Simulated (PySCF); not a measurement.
Compound: C7H13PSi.
Numbering: `[CH2:1]=[CH:2][C:3]1=[C:4]([SiH3:5])[CH2:6][CH2:7][P:8]1[CH3:9]`

NICS is the negative of the GIAO shielding at a point without a nucleus: at the ring centre (0) and 1 Å above and below it (1); zz is the component along the ring normal. Level: GIAO PBE0/pcSseg-1 (PySCF, non-relativistic, gas phase) on the GFN2-xTB geometry, one conformer.

Ring bond lengths (Å), with Mayer bond orders in brackets: C3–C4 1.345 (1.71), C4–C6 1.503 (1.03), C6–C7 1.532 (1.02), C7–P8 1.864 (0.96), P8–C3 1.843 (0.92).

What do the NICS probes read (ppm)?

```
          ring                                                     type  NICS(0)  NICS(1), two faces  NICS(1)zz, two faces  rms pucker (Å)  centre to ring atoms, mean (Å)
C3–C4–C6–C7–P8  5-membered ring with P; formal bonds 1 double, 4 single     -2.2         -2.5 / -4.1           -2.1 / -4.0            0.10                            1.36
```

What do they say, and how far can they be read as aromaticity?

- C3–C4–C6–C7–P8: mean NICS(1)zz -3.0 ppm, shielded. C6, C7 have four or more neighbours, so the value isn't read as a sign of a π ring current.

The PBE0/pcSseg-1 NMR shielding run behind this (22 atoms in its input) needed 84 s of wall time on one thread of Arm Neoverse N1, with a peak memory of 0.97 GiB. The host was shared, so the time is rough.
